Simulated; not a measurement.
The numbers below are computed, except where a source is named.
Species: Ra3+. Configuration: [Hg] 6p5 (the NIST ground configuration). Level of theory: Dirac Kohn-Sham, RPBE, spin-unpolarised, spherical densities, finite nucleus; open shells are shared between the two j in proportion to 2j + 1; Fermi nuclear charge, rms radius 5.7211 fm (a radial shooting solver on a logarithmic mesh with Libxc functionals).

X-ray form factor f0, the Fourier transform of the density (f0(0) = 85):

sin(theta)/lambda (1/angstrom)  f0 (electrons)
0.05                                    84.078
0.1                                     81.529
0.15                                    77.893
0.2                                     73.778
0.25                                    69.650
0.3                                     65.757
0.4                                     58.891
0.5                                     53.033
0.6                                     47.927
0.8                                     39.648
1                                       33.399
1.25                                    27.314
1.5                                     22.576
2                                       16.640

Time and hardware: the calculation behind this took 0.39 s of wall time on one thread (processor not recorded).
